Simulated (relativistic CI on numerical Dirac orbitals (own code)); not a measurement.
Radial Dirac CI calculation of Es+.

Command:

```sh
python run_levels.py task.json out
```

Input:

```
atom Es  Z=99  charge=1  electrons=98
nucleus A=252  rms_radius_fm=5.8505
hamiltonian dirac-coulomb  breit=on  qed=on  c_scale=1
orbitals kli  potential=per-configuration
slater_scale 1
correlation none
mixing on
grid step=0.0125 r_max=196.9
scf mixing=0.4 start=green max_iterations=20 tolerance=2e-08 node_fill=0.05
configurations
  [Rn] 5f11 7s
  [Rn] 5f10 7s2
  [Rn] 5f12
  [Rn] 5f11 8s
  [Rn] 5f10 8s2
end
```

Output:

```
SCF 1: [Rn] 5f11 7s
 iter      energy (Ha)   residual   last orbital (Ha)
    1    -33912.876571   2.55e+00     -0.72044
    2    -33949.141321   1.02e+00     -0.47566
    3    -33951.770848   4.87e-01     -0.44633
    4    -33952.490138   9.14e-02     -0.42902
    5    -33952.468750   7.91e-02     -0.41899
    6    -33952.496823   2.67e-02     -0.42049
    7    -33952.503528   1.10e-03     -0.42201
    8    -33952.504443   4.21e-03     -0.42221
    9    -33952.503760   3.66e-04     -0.42191
   10    -33952.503707   6.68e-05     -0.42188
   11    -33952.503698   5.73e-06     -0.42187
   12    -33952.503697   4.79e-07     -0.42187
   13    -33952.503697   1.09e-07     -0.42187
   14    -33952.503697   3.86e-08     -0.42187
   15    -33952.503697   2.19e-09     -0.42187
SCF 2: [Rn] 5f10 7s2
 iter      energy (Ha)   residual   last orbital (Ha)
    1    -33915.912547   2.49e+00     -0.72044
    2    -33948.980292   1.04e+00     -0.49575
    3    -33951.753977   4.67e-01     -0.47089
    4    -33952.425865   9.70e-02     -0.46899
    5    -33952.429811   2.94e-02     -0.46249
    6    -33952.431663   2.25e-02     -0.46056
    7    -33952.437848   3.81e-03     -0.46301
    8    -33952.437765   2.92e-03     -0.46285
    9    -33952.437278   2.50e-04     -0.46259
   10    -33952.437234   1.51e-05     -0.46257
   11    -33952.437232   2.38e-06     -0.46257
   12    -33952.437232   6.88e-07     -0.46257
   13    -33952.437232   6.66e-09     -0.46257
      ... 27 steps not shown
SCF 5: [Rn] 5f10 8s2
 iter      energy (Ha)   residual   last orbital (Ha)
    1    -33916.077446   2.48e+00     -0.24820
    2    -33948.348907   1.04e+00     -0.21689
    3    -33951.180291   4.59e-01     -0.21871
    4    -33951.829571   8.86e-02     -0.22627
    5    -33951.836466   3.11e-02     -0.22491
    6    -33951.838988   6.69e-03     -0.22431
    7    -33951.840268   1.17e-03     -0.22450
    8    -33951.840732   8.27e-04     -0.22456
    9    -33951.840593   2.01e-05     -0.22452
   10    -33951.840600   6.16e-06     -0.22452
   11    -33951.840599   3.18e-07     -0.22452
   12    -33951.840599   8.37e-08     -0.22452
   13    -33951.840599   2.02e-08     -0.22452
   14    -33951.840599   1.07e-08     -0.22452
orbital energies (Ha): 5d3/2 -5.4046  5d5/2 -4.9217  6s -2.4436  6p1/2 -1.6184  6p3/2 -1.1104  5f5/2 -0.5246  5f7/2 -0.4603  7s -0.4219
configuration averages (Ha): Dirac-Coulomb, Breit, QED
  5f11 7s                     -33952.503697   49.320793   35.248103
  5f10 7s2                    -33952.437232   49.325033   35.249995
  5f12                        -33952.387202   49.317292   35.246594
  5f11 8s                     -33952.277500   49.320332   35.247598
  5f10 8s2                    -33951.840599   49.324230   35.248982
levels: no., configuration, term, J, E (cm-1), weight
   1 5f11 7s                5I*  8                0.0  0.92
   2 5f10 7s2               5I   8               57.6  0.79
   3 5f11 7s                3I*  7             1556.5  0.67
   4 5f10 7s2               5I   7            10524.7  0.91
   5 5f11 7s                3G*  5            10686.4  0.38
   6 5f11 7s                5I*  7            11181.7  0.72
   7 5f11 7s                5I*  6            11370.7  0.63
   8 5f11 7s                3F*  4            11385.7  0.24
   9 5f11 7s                1H*  5            12490.9  0.27
  10 5f11 7s                3I*  6            12515.4  0.54
  11 5f10 7s2               3G   5            13561.2  0.38
  12 5f10 7s2               5I   6            14661.8  0.65
  13 5f11 7s                5S*  2            16384.4  0.36
  14 5f10 7s2               3D   2            16618.1  0.27
lowest total energy -33868.105023 Ha
end: converged
```

Against the reference input this run has: iteration limit 20. The reference run ends at -33868.105023 Ha with Breit and QED terms. The change (iteration limit 20) leaves the energy and the levels as they were.

With so few configurations and no correlation, terms lie too far apart (by 10 to 50 % or more near neutrality), their order can be wrong, and levels of other configurations are missing. Terms and fine structure of an open d or f shell near neutrality can be off by tens of per cent either way. Levels that differ in their count of f electrons can be misplaced by tens of thousands of cm⁻¹.
